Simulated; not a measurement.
`BCO[SiH3]` + `CB[SiH2]S` → `BS[SiH2]BC` + `CO[SiH3]`  (ligand exchange at a B–C bond)

Isolated molecules relaxed with PBE0-D4/def2-TZVP; ΔE leaves out vibrations. CCSD(T)/CBS adds triple-zeta CCSD(T) − MP2 to the extrapolated MP2 energy (def2 sets, frozen cores). Functionals use def2-TZVPP. B3LYP here is the variant with VWN-RPA as its local correlation; programs differ in this. Each species was taken in one conformer, which may not be the lowest.

```
             level  ΔE (kJ/mol)  difference from CCSD(T)/CBS
            PBE-D4        -97.4                         -3.3
         r2SCAN-D4        -95.2                         -1.1
          B3LYP-D4        -92.5                          1.6
           ωB97M-V        -88.3                          5.8
            B2PLYP        -92.9                          1.2
               PBE        -95.1                         -1.0
              PBE0        -92.1                          2.0
             B3LYP        -88.8                          5.3
     HF/def2-TZVPP        -79.8                         14.3
SCS-MP2/def2-TZVPP        -95.4                         -1.3
CCSD(T)/def2-TZVPP        -94.8                         -0.7
     HF/def2-QZVPP        -79.4                         14.7
SCS-MP2/def2-QZVPP        -94.9                         -0.8
      HF/CBS(def2)        -79.4                         14.7
     MP2/CBS(def2)        -98.8                         -4.7
    CCSD/CBS(def2)        -89.5                          4.6
       CCSD(T)/CBS        -94.1                            0
```

Largest T1 diagnostic among the species: 0.014.

In def2-TZVPP, CCSD(T) changes the Hartree–Fock value by −15.0 kJ/mol (the triples alone add −4.6 kJ/mol) and MP2 changes it by −19.7 kJ/mol. The D4 term adds −3.7 kJ/mol with B3LYP and −2.1 kJ/mol with PBE0; it sums over pairs of atoms, weighted by their polarisabilities, and B3LYP, whose exchange is more repulsive, gets the larger term.

CCSD(T)/CBS has its own doubt, a few kJ/mol and more with outer-core shells, so smaller differences from it don't rank the levels.

Wall times of runs on species here (9 to 13 atoms): PBE-D4/def2-TZVPP single point (4 runs), 2.4 to 5.5 s each on 2 to 4 threads; r2SCAN-D4/def2-TZVPP single point (4 runs), 4.2 to 10 s each on 2 to 4 threads; B97M-V/def2-TZVPP single point (3 runs), 8 to 12 s each on 2 threads; wB97M-V/def2-TZVPP single point (4 runs), 10 to 24 s each on 2 to 4 threads; PBE0-D4/def2-TZVP relaxation (4 runs), 15 s to 2 min each on 2 to 4 threads; CCSD(T)/def2-TZVPP single point (4 runs), 40 s to 6 min each on 2 to 4 threads. They ran on various Arm Neoverse and Intel Xeon processors (where recorded). Some hosts were shared with other jobs. The program was a development build.
